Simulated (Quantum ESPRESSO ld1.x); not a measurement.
Species: the astatine ion At3+. Configuration: [Hg] 6p2 (the NIST ground configuration). All-electron calculation, Dirac Kohn-Sham, LDA (Slater exchange, VWN5 correlation), spin-unpolarised, spherical densities, point nucleus; open shells fill j = l - 1/2 first. Program: ld1.x of Quantum ESPRESSO 7.5.

Unscreened Slater integrals over Kohn-Sham orbitals (hartree). Large and small components are both included. Empty in this configuration: 6p3/2.

\begin{tabular}{lr}
integral & value \\ \hline
F0(6p3/2,6p3/2) & 0.38707 \\
F2(6p3/2,6p3/2) & 0.21340 \\
F0(6p3/2,6p1/2) & 0.40484 \\
G2(6p3/2,6p1/2) & 0.21522 \\
F0(6p3/2,6s1/2) & 0.42514 \\
G1(6p3/2,6s1/2) & 0.25716 \\
F0(6p3/2,5d5/2) & 0.47132 \\
F2(6p3/2,5d5/2) & 0.15503 \\
G1(6p3/2,5d5/2) & 0.053070 \\
G3(6p3/2,5d5/2) & 0.048187 \\
F0(6p3/2,5d3/2) & 0.47338 \\
F2(6p3/2,5d3/2) & 0.15041 \\
G1(6p3/2,5d3/2) & 0.047441 \\
G3(6p3/2,5d3/2) & 0.044295 \\
F0(6p1/2,6p1/2) & 0.42670 \\
F0(6p1/2,6s1/2) & 0.45228 \\
G1(6p1/2,6s1/2) & 0.30787 \\
F0(6p1/2,5d5/2) & 0.51265 \\
G3(6p1/2,5d5/2) & 0.069923 \\
F0(6p1/2,5d3/2) & 0.51524 \\
G1(6p1/2,5d3/2) & 0.075007 \\
F0(6s1/2,6s1/2) & 0.48499 \\
F0(6s1/2,5d5/2) & 0.56865 \\
G2(6s1/2,5d5/2) & 0.11747 \\
F0(6s1/2,5d3/2) & 0.57225 \\
G2(6s1/2,5d3/2) & 0.10697 \\
F0(5d5/2,5d5/2) & 0.79570 \\
F2(5d5/2,5d5/2) & 0.41911 \\
F4(5d5/2,5d5/2) & 0.28209 \\
F0(5d5/2,5d3/2) & 0.80827 \\
F2(5d5/2,5d3/2) & 0.42530 \\
G2(5d5/2,5d3/2) & 0.42443 \\
G4(5d5/2,5d3/2) & 0.28583 \\
F0(5d3/2,5d3/2) & 0.82159 \\
F2(5d3/2,5d3/2) & 0.43269 \\
\end{tabular}

Time and hardware: the run behind this took 1.6 s of wall time on one thread (processor not recorded).
